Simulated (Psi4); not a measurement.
**MP2, SCS-MP2 and SOS-MP2 from spin components**

System: CH4AlFOS (SMILES C[S][Al]([OH])[F]), singlet, at a GFN2-xTB geometry (such geometries of metal compounds can be far from the true shape). Level: MP2/cc-pVDZ (Psi4). Sums are taken with unrounded values, so a last digit can differ.

The Psi4 input:
```
memory 2 GB

molecule {
0 1
  Al   -0.02416367    0.72131613    0.43457318
  F     0.55291913    2.26748948    0.37072105
  O    -0.98356104    0.18006573    1.65084786
  H    -1.51096089    0.08576602    2.43018547
  S     0.51726961   -0.66082103   -1.17535882
  C    -0.34266877   -2.20455495   -0.67448126
  H    -0.87054676   -2.05999989    0.26111045
  H     0.40700247   -2.98195662   -0.56787558
  H    -1.03945201   -2.46838426   -1.46351523
}

set basis cc-pvdz
set freeze_core true

energy('mp2')
print_variables()
```

It gave an SCF energy of -854.123914 Eh, a same-spin correlation energy of -0.182509 Eh and an opposite-spin one of -0.524836 Eh.

Task: Work out the MP2, SCS-MP2 (6/5 and 1/3) and SOS-MP2 (1.3 and 0) correlation and total energies.

Result: MP2: -0.524836 + (-0.182509) = -0.707345 Eh, total -854.831258 Eh, as the program printed. SCS-MP2: 1.2 × (-0.524836) + (-0.182509)/3 = -0.690639 Eh, total -854.814553 Eh. SOS-MP2: 1.3 × (-0.524836) = -0.682287 Eh, total -854.806200 Eh. Opposite spins carry 74 % of the MP2 correlation; same-spin pairs are already kept apart by exchange.
